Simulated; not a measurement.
GeC5, relaxed as a singlet with RKS PBE-D4/def2-SVP, starting from the GFN2-xTB geometry. Force threshold 0.02 eV/Å.

The restricted singlet is unstable towards broken spin symmetry in Hartree–Fock (as tested in another run); at PBE-D4/def2-SVP this wasn't settled. Another isomer (singlet) lies 0.74 eV lower at PBE0-D4/def2-TZVP; other spin states weren't run for this one.

Start:

```xyz
6

Ge    1.9458    1.1662    0.2603
C     0.1756    0.6342    0.7548
C    -0.3724   -0.6964   -0.7890
C    -0.9272   -0.0854    0.6161
C     0.7711   -0.0476   -0.6356
C    -1.5929   -0.9709   -0.2066
```

(1) Estimate the energy that the relaxation releases and the steps that it takes.

(2) Does the start keep its bonding and symmetry?

(3) Predict the relaxed structure.

Answers

(1) 4.7 kJ/mol, in 6 steps; 3.7 s on 4 threads of Arm Neoverse V2 on a shared host. No frequencies were taken in this run, so the end may be a saddle point.

(2) By distances, no bond broke or formed. The bond that changes most is C2–C5, from 1.66 to 1.73 Å (atoms count from 1). Point group C2 at the start, C2v at the end, both within 0.05 Å.

(3) 
```csv
atom,x (Å),y (Å),z (Å)
Ge1,1.951,1.179,0.257
C2,0.176,0.632,0.801
C3,-0.375,-0.715,-0.773
C4,-0.940,-0.079,0.600
C5,0.784,-0.052,-0.674
C6,-1.596,-0.964,-0.211
```
Bond lengths: 6 × C–C 1.34 to 1.73 Å; 2 × C–Ge 1.93 Å.
